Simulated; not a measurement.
Gas-phase reaction R1 → 3 P1, each structure at its B3LYP-D3(BJ)/def2-TZVP stationary point, reached from a drawn start (curvature not checked).
P1, H2O (SMILES O) (charge 0, multiplicity 1):
```
atom   x (Å)    y (Å)    z (Å)
----  ------  -------  -------
O     0.0000   0.0000   0.3896
H     0.0000   0.7650  -0.1949
H     0.0000  -0.7650  -0.1949
```
R1, H6O3 (SMILES O.O.O) (charge 0, multiplicity 1, Z-matrix in Å and degrees):
```
O
H 1 0.9617
H 1 0.9778 2 106.59
O 3 1.8958 1 149.66 2 -132.98
H 4 0.9618 3 126.04 1 115.05
H 4 0.9786 5 106.32 3 100.37
O 6 1.8758 4 151.88 5 -125.01
H 7 0.9622 6 120.24 4 -110.61
H 7 0.9784 8 106.19 6 -97.88
```

P less R. No zero-point or thermal terms. One arrangement of each flexible species, with no search for the lowest. No counterpoise correction.

Correlated levels freeze the cores.

Run with an electronic-structure code (Gaussian orbitals). No computed number here is a measurement.

Total energies in hartree:

| structure | PBE/def2-TZVPPD | r2SCAN/def2-TZVPPD | CCSD(T)/aug-cc-pVTZ |
|---|---|---|---|
| P1 | -76.383563 | -76.425530 | -76.342293 |
| R1 | -229.176271 | -229.303432 | -229.052687 |

Question: Work out the reaction energy at each level in kJ/mol (1 hartree = 2625.49964 kJ/mol), and say how far PBE/def2-TZVPPD lies from CCSD(T)/aug-cc-pVTZ.

Answer: 
- PBE/def2-TZVPPD: 3 × (-76.383563) − (-229.176271) = 0.025582 hartree = 67.2 kJ/mol
- r2SCAN/def2-TZVPPD: 3 × (-76.425530) − (-229.303432) = 0.026842 hartree = 70.5 kJ/mol
- CCSD(T)/aug-cc-pVTZ: 3 × (-76.342293) − (-229.052687) = 0.025808 hartree = 67.8 kJ/mol
PBE/def2-TZVPPD less CCSD(T)/aug-cc-pVTZ: -0.6 kJ/mol. CCSD(T)/aug-cc-pVTZ is the level counted from, the highest shown, and no exact or measured value.

The program is a first-principles code.
